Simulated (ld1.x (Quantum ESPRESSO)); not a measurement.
How hard is this mendelevium (Md) TM semilocal potential?

ld1.x (Quantum ESPRESSO) 7.5 input, shortened:

```
&input
   title='Md', zed=101., rel=1, dft='PBE', iswitch=3,
   config='[Rn] 5f13 6d1 7s1 7p0'
 /
 &inputp
   pseudotype=1, tm=.true., lloc=3,
   nlcc=.true.
 /
4
7S  1  0   1.00   0.00  2.84  2.84  0.0
7P  2  1   0.00   0.00  4.42  4.42  0.0
6D  3  2   1.00   0.00  3.58  3.58  0.0
5F  4  3  13.00   0.00  0.90  0.90  0.0
 &test
   configts(1)='5f13 6d1 7s1 7p0'
 /
```

The pseudo-atom Hamiltonian at the reference potential is diagonalised in spherical Bessel functions j_l(qr) that vanish at 20 bohr, with q² up to the cutoff. All-electron valence levels (Ry): 7s -0.3224, 7p -0.0815, 6d -0.0501, 5f -0.4170.

How do the lowest levels (Ry) of each channel move with the cutoff, and are there ghosts?

```json
{"cutoff (Ry)": "8", "s #1": "-0.3203", "p #1": "-0.0814", "d #1": "-0.0433", "f #1": "0.0571", "f #2": "0.1920", "Σ f·Δε (mRy)": "6178.4"}
{"cutoff (Ry)": "18", "s #1": "-0.3223", "p #1": "-0.0814", "d #1": "-0.0500", "f #1": "0.0571", "f #2": "0.1918", "Σ f·Δε (mRy)": "6169.5"}
{"cutoff (Ry)": "35", "s #1": "-0.3224", "p #1": "-0.0814", "d #1": "-0.0500", "f #1": "0.0571", "f #2": "0.1916", "Σ f·Δε (mRy)": "6169.3"}
{"cutoff (Ry)": "55", "s #1": "-0.3224", "p #1": "-0.0814", "d #1": "-0.0500", "f #1": "0.0570", "f #2": "0.1910", "Σ f·Δε (mRy)": "6168.9"}
{"cutoff (Ry)": "90", "s #1": "-0.3224", "p #1": "-0.0814", "d #1": "-0.0500", "f #1": "0.0127", "f #2": "0.0577", "Σ f·Δε (mRy)": "5593.2"}
{"cutoff (Ry)": "140", "s #1": "-0.3224", "p #1": "-0.0814", "d #1": "-0.0500", "f #1": "-0.3368", "f #2": "0.0571", "Σ f·Δε (mRy)": "1049.6"}
{"cutoff (Ry)": "230", "s #1": "-0.3224", "p #1": "-0.0814", "d #1": "-0.0500", "f #1": "-0.4163", "f #2": "0.0571", "Σ f·Δε (mRy)": "16.2"}
{"cutoff (Ry)": "400", "s #1": "-0.3224", "p #1": "-0.0814", "d #1": "-0.0500", "f #1": "-0.4175", "f #2": "0.0571", "Σ f·Δε (mRy)": "0.0"}
```

Result: no extra level below or beside the all-electron valence levels (s, p, d, f tested); the semilocal form is local in each channel, so this says nothing of the separable form that plane-wave codes build from it; 10 mRy is reached at 260 Ry and 1 mRy at 300 Ry.

Its largest configuration-test error is -455 meV.

Cost: the calculation behind this took 2.5 s of wall time on one thread (processor not recorded).
